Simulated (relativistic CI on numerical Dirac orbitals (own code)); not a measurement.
# Energy levels of No LI

Calculated at this level of theory: Dirac-Coulomb-Breit CI, separate exchange-only KLI orbitals for each configuration, model QED, unscaled Slater integrals (own radial code, finite nucleus).

CI space (outside the closed core [Ar] 3d10): 4s²4p⁶4d¹⁰4f⁶, 4s²4p⁶4d⁹4f⁷, 4s²4p⁶4d¹⁰4f⁵5s, 4s²4p⁵4d¹⁰4f⁷, 4s²4p⁶4d¹⁰4f⁵5p, 4s²4p⁶4d¹⁰4f⁴5s², 4s4p⁶4d¹⁰4f⁷, 4p⁶4d¹⁰4f⁸, 4s²4p⁶4d¹⁰4f⁵6s, 4s²4p⁵4d¹⁰4f⁵5s², 4s²4p⁶4d¹⁰4f⁵7s. Levels of other configurations are missing.

The lowest level is 4s²4p⁶4d¹⁰4f⁶ ³P0, with 44 % of that term; Hund's rules for 4s²4p⁶4d¹⁰4f⁶ give ⁷F with J = 0, of which the calculation keeps J, while another term leads.

```
No.  Configuration  Term   J  E (cm⁻¹)   %  Landé g  jj configuration (%)
  1  4s²4p⁶4d¹⁰4f⁶    ³P   0         0  44                   4f5/2^6 (98)
  2  4s²4p⁶4d¹⁰4f⁶    ⁵D   1    161278  54    1.493    4f5/2^5 4f7/2 (97)
  3  4s²4p⁶4d¹⁰4f⁶    ⁷F   2    230494  25    1.250    4f5/2^5 4f7/2 (83)
  4  4s²4p⁶4d¹⁰4f⁶    ³H   6    233515  21    1.041    4f5/2^5 4f7/2 (97)
  5  4s²4p⁶4d¹⁰4f⁶    ⁷F   3    258942  17    1.156    4f5/2^5 4f7/2 (86)
  6  4s²4p⁶4d¹⁰4f⁶    ⁵G   4    279254  16    1.123    4f5/2^5 4f7/2 (84)
  7  4s²4p⁶4d¹⁰4f⁶    ³H   5    283486  17    1.100    4f5/2^5 4f7/2 (86)
  8  4s²4p⁶4d¹⁰4f⁶    ⁷F   0    349002  56           4f5/2^4 4f7/2^2 (94)
  9  4s²4p⁶4d¹⁰4f⁶    ⁷F   2    364382  26    1.234  4f5/2^4 4f7/2^2 (85)
 10  4s²4p⁶4d¹⁰4f⁶    ⁵G   6    387347  27    1.089  4f5/2^4 4f7/2^2 (95)
 11  4s²4p⁶4d¹⁰4f⁶    ⁷F   3    393857  38    1.170  4f5/2^4 4f7/2^2 (77)
 12  4s²4p⁶4d¹⁰4f⁶    ⁷F   1    410992  30    1.133  4f5/2^4 4f7/2^2 (87)
 13  4s²4p⁶4d¹⁰4f⁶    ⁷F   4    414798  34    1.134  4f5/2^4 4f7/2^2 (75)
 14  4s²4p⁶4d¹⁰4f⁶    ³K   7    415474  29    1.036  4f5/2^4 4f7/2^2 (98)
 15  4s²4p⁶4d¹⁰4f⁶    ⁷F   5    421568  27    1.106  4f5/2^4 4f7/2^2 (78)
 16  4s²4p⁶4d¹⁰4f⁶    ³M  10    435060  33    1.036  4f5/2^4 4f7/2^2 (98)
 17  4s²4p⁶4d¹⁰4f⁶    ³H   5    436671  19    1.027  4f5/2^4 4f7/2^2 (96)
 18  4s²4p⁶4d¹⁰4f⁶    ⁵D   2    440702  27    1.074  4f5/2^4 4f7/2^2 (93)
 19  4s²4p⁶4d¹⁰4f⁶    ³K   8    444441  24    1.028  4f5/2^4 4f7/2^2 (96)
 20  4s²4p⁶4d¹⁰4f⁶    ³F   3    453580  22    1.030  4f5/2^4 4f7/2^2 (92)
 21  4s²4p⁶4d¹⁰4f⁶    ⁵H   4    455719  21    1.010  4f5/2^4 4f7/2^2 (91)
 22  4s²4p⁶4d¹⁰4f⁶    ⁵G   2    461146  28    1.090  4f5/2^4 4f7/2^2 (92)
 23  4s²4p⁶4d¹⁰4f⁶    ³M   9    465146  28    1.040  4f5/2^4 4f7/2^2 (93)
 24  4s²4p⁶4d¹⁰4f⁶    ³H   6    467497  19    1.051  4f5/2^4 4f7/2^2 (90)
 25  4s²4p⁶4d¹⁰4f⁶    ³G   4    471739  25    1.037  4f5/2^4 4f7/2^2 (96)
 26  4s²4p⁶4d¹⁰4f⁶    ³H   5    477712  26    1.067  4f5/2^4 4f7/2^2 (95)
 27  4s²4p⁶4d¹⁰4f⁶    ⁵G   3    478412  20    1.015  4f5/2^4 4f7/2^2 (91)
 28  4s²4p⁶4d¹⁰4f⁶    ³I   6    482408  28    1.055  4f5/2^4 4f7/2^2 (94)
 29  4s²4p⁶4d¹⁰4f⁶    ³K   7    487412  27    1.025  4f5/2^4 4f7/2^2 (92)
 30  4s²4p⁶4d¹⁰4f⁶    ⁵I   6    490379  19    1.058  4f5/2^4 4f7/2^2 (95)
 31  4s²4p⁶4d¹⁰4f⁶    ³L   8    490750  29    1.028  4f5/2^4 4f7/2^2 (93)
 32  4s²4p⁶4d¹⁰4f⁶    ³H   4    502390  26    0.965  4f5/2^4 4f7/2^2 (91)
 33  4s²4p⁶4d¹⁰4f⁶    ³I   7    518361  22    1.085  4f5/2^4 4f7/2^2 (86)
 34  4s²4p⁶4d¹⁰4f⁶    ³H   5    521893  26    1.017  4f5/2^4 4f7/2^2 (82)
 35  4s²4p⁶4d¹⁰4f⁶    ⁵D   0    522867  58           4f5/2^4 4f7/2^2 (71)
 36  4s²4p⁶4d¹⁰4f⁶    ⁵G   2    525508  30    0.915  4f5/2^4 4f7/2^2 (86)
 37  4s²4p⁶4d¹⁰4f⁶    ³F   3    528947  22    1.085  4f5/2^4 4f7/2^2 (83)
 38  4s²4p⁶4d¹⁰4f⁶    ³K   8    543316  38    1.098  4f5/2^4 4f7/2^2 (82)
 39  4s²4p⁶4d¹⁰4f⁶    ³F   4    545425  29    1.180  4f5/2^4 4f7/2^2 (85)
 40  4s²4p⁶4d¹⁰4f⁶    ³F   4    555047  33    1.134  4f5/2^4 4f7/2^2 (88)
 41  4s²4p⁶4d¹⁰4f⁶    ³G   5    559190  28    1.127  4f5/2^4 4f7/2^2 (89)
 42  4s²4p⁶4d¹⁰4f⁶    ³I   6    563505  23    1.042  4f5/2^4 4f7/2^2 (60)
 43  4s²4p⁶4d¹⁰4f⁶    ³D   1    570553  32    1.057  4f5/2^3 4f7/2^3 (55)
 44  4s²4p⁶4d¹⁰4f⁶    ³F   3    576852  24    1.157  4f5/2^3 4f7/2^3 (84)
 45  4s²4p⁶4d¹⁰4f⁶    ⁷F   6    581590  19    1.078  4f5/2^3 4f7/2^3 (65)
```

Energies count from the lowest computed level. Filled j subshells are mostly left out of the jj labels.

The mean weight of the leading LS term, summed over parents, in these 45 levels is 28 %, and that of the leading jj configuration (from the same eigenvectors) 87 %, so jj coupling describes them better and the LS labels are nominal.

At this charge energies of transitions that change n are usually good to better than 1 %, and those within a shell (Δn = 0) to a few per cent.

LS names give the leading component of a level, which can be under half, so a name can repeat, a term be missing and a line seem to break the LS rules.

Cost: the calculation behind this needed 15 s of wall time on one thread (processor not recorded).
